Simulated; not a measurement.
Np39+, 54 electrons, occupied as [Kr] 4d10 4f8. All-electron calculation, Dirac Kohn-Sham, LB94 model potential, spin-unpolarised, spherical densities, finite nucleus; open shells fill j = l - 1/2 first; Fermi nuclear charge, rms radius 5.7436 fm. Program: a radial shooting solver on a logarithmic mesh with Libxc functionals.

X-ray form factor f0, the Fourier transform of the density (f0(0) = 54):

sin(theta)/lambda (1/angstrom)  f0 (electrons)
0.05                                    53.935
0.1                                     53.742
0.15                                    53.422
0.2                                     52.978
0.25                                    52.416
0.3                                     51.742
0.4                                     50.082
0.5                                     48.066
0.6                                     45.768
0.8                                     40.656
1                                       35.377
1.25                                    29.306
1.5                                     24.347
2                                       18.000

The run behind this took 0.24 s of wall time on one thread (processor not recorded).
